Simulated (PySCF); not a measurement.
# InMe2(S2COMe): 2 charge schemes on one density

Species: InMe2(S2COMe), C4H9InOS2.
Structure used (PBE0-D3(BJ)/def2-SVP), in Å, numbered top down from 1:
```
atom  x, y, z in Å
In1    1.4829   -0.0692    0.4035
C2     1.6907   -0.1351    2.5451
H3     2.4498    0.5874    2.8789
H4     1.9927   -1.1401    2.8735
H5     0.7258    0.1205    3.0038
C6     2.6835   -0.4935   -1.3312
H7     2.0744   -0.3343   -2.2316
H8     3.0323   -1.5363   -1.3120
H9     3.5596    0.1702   -1.3676
S10   -0.1121    1.9249   -0.1909
C11   -1.2762    0.6979   -0.3905
O12   -2.4713    1.1140   -0.7472
C13   -3.5229    0.1825   -0.9406
S14   -0.9530   -0.9593   -0.1572
H15   -4.3980    0.7758   -1.2301
H16   -3.2631   -0.5343   -1.7341
H17   -3.7234   -0.3718   -0.0114
```

Density: PBE0/pcSseg-1 (def2-TZVP on In) (PySCF); schemes: Mulliken and ESP-fitted. Geometry: PBE0-D3(BJ)/def2-SVP, one conformer, isolated molecule. Atoms past krypton carry effective core potentials; spin–orbit coupling is left out.

**Question.** Do the Mulliken and ESP-fitted schemes agree on where the charge is lowest?

**Answer.** All schemes pick atoms of one kind: Mulliken C2 (-0.578); ESP-fitted C6 (-0.929).

**Question.** Which atoms carry the highest charge in the Mulliken and ESP-fitted schemes?

**Answer.** All schemes agree: Mulliken In1 (+0.483); ESP-fitted In1 (+0.961).

**Question.** Give the atomic charges in each scheme.

**Answer.** In e:

| atom | environment | Mulliken | ESP-fitted |
| --- | --- | --- | --- |
| In1 | indium bonded to 2 C and 2 S | +0.483 | +0.961 |
| C2 | carbon bonded to In and 3 H | -0.578 | -0.927 |
| H3 | hydrogen on C2 | +0.147 | +0.212 |
| H4 | hydrogen on C2 | +0.146 | +0.207 |
| H5 | hydrogen on C2 | +0.156 | +0.199 |
| C6 | carbon bonded to In and 3 H | -0.576 | -0.929 |
| H7 | hydrogen on C6 | +0.156 | +0.201 |
| H8 | hydrogen on C6 | +0.146 | +0.208 |
| H9 | hydrogen on C6 | +0.146 | +0.211 |
| S10 | sulfur bonded to C and In | -0.096 | -0.280 |
| C11 | carbon bonded to O and 2 S | +0.071 | +0.127 |
| O12 | oxygen bonded to 2 C | -0.398 | -0.152 |
| C13 | carbon bonded to O and 3 H | -0.056 | -0.032 |
| S14 | sulfur bonded to C and In | -0.173 | -0.285 |
| H15 | hydrogen on C13 | +0.145 | +0.101 |
| H16 | hydrogen on C13 | +0.140 | +0.088 |
| H17 | hydrogen on C13 | +0.140 | +0.091 |

Mean size of the charges over all atoms: ESP-fitted 0.307 e, Mulliken 0.221 e. Each set sums to the total charge, 0, to within 0.001 e. The ESP scheme is a least-squares fit of atom-centred charges to the potential on four shells outside the van der Waals surface, with the total charge fixed.

**Question.** Sum the charges by element, for elements with more than one atom.

**Answer.** 
```tsv
element	atoms	Mulliken	ESP-fitted
C	4	-1.139	-1.761
H	9	+1.322	+1.518
S	2	-0.268	-0.565
```

Time and hardware: the PBE0/pcSseg-1 In:def2-TZVP NMR shielding run behind this (17 atoms in its input) took 2.3 min of wall time on one thread of AMD EPYC, with a peak memory of 1.2 GiB. The host was shared with other jobs.
